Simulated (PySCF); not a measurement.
# Reading a saddle point

A first-order saddle point of CH₃BClF, singlet, PBE0-D4/def2-TZVP, with one imaginary mode of 384i cm⁻¹:

```xyz
7
angstrom
B -0.6207 -0.4899 0.0969
Cl 0.6435 -0.6983 -1.8989
C -0.0208 0.6770 0.6102
H 1.0012 -0.2477 -0.6410
F -1.2489 -1.6120 0.1593
H -0.0930 0.8780 1.6751
H 0.3384 1.4930 -0.0017
```

Program: PySCF 2.14 with density fitting (its default auxiliary sets; JK sets also for MP2 and CCSD(T)). Basis: def2-TZVPP and def2-QZVPP. Cores are frozen in the correlated methods. Extrapolation: Hartree–Fock as exp(−7.88 √X), correlation as X^−2.97.

(1) Which contacts change along the imaginary mode, and what lies on either side? (Judge from chemistry; the calculation decides.)

(2) Which side is lower, and how far does the saddle lie above each? (An estimate is asked for; the value comes from the calculation.)

No T1 diagnostic of these runs exceeds 0.013.

Answers

(1) By the calculation: The step is CH₃BClF ([CH3][B]([F])[Cl]) → CH₂BF ([CH2][B][F]) + HCl, with the molecules in contact on both sides. Shortening one way: Cl2–H4; lengthening the same way: B1–Cl2, C3–H4.
| pair | one side (Å) | saddle (Å) | other side (Å) |
| --- | --- | --- | --- |
| Cl2–H4 | 3.16 | 1.38 | 1.32 |
| B1–Cl2 | 1.76 | 2.37 | 3.70 |
| C3–H4 | 1.09 | 1.86 | 2.05 |

(2) The calculation gives: The side with B1–Cl2, C3–H4 short is lower by 75.23 kcal/mol; the saddle lies 83.49 kcal/mol above it and 8.26 kcal/mol above the other (CCSD(T) at an estimated basis limit (MP2 extrapolated from triple and quadruple zeta, plus CCSD(T) − MP2 in triple zeta); electronic energies).

Labels in which every atom is bracketed show which atoms are joined, not bond orders.

For scale, one of the runs: CCSD(T)/def2-TZVPP, 177 basis functions, launched by `OMP_NUM_THREADS=4 python run.py`. The run took 4.2 min on 4 CPU threads of an Arm Neoverse V1 (shared host), with 1.8 GiB of host memory at its peak.
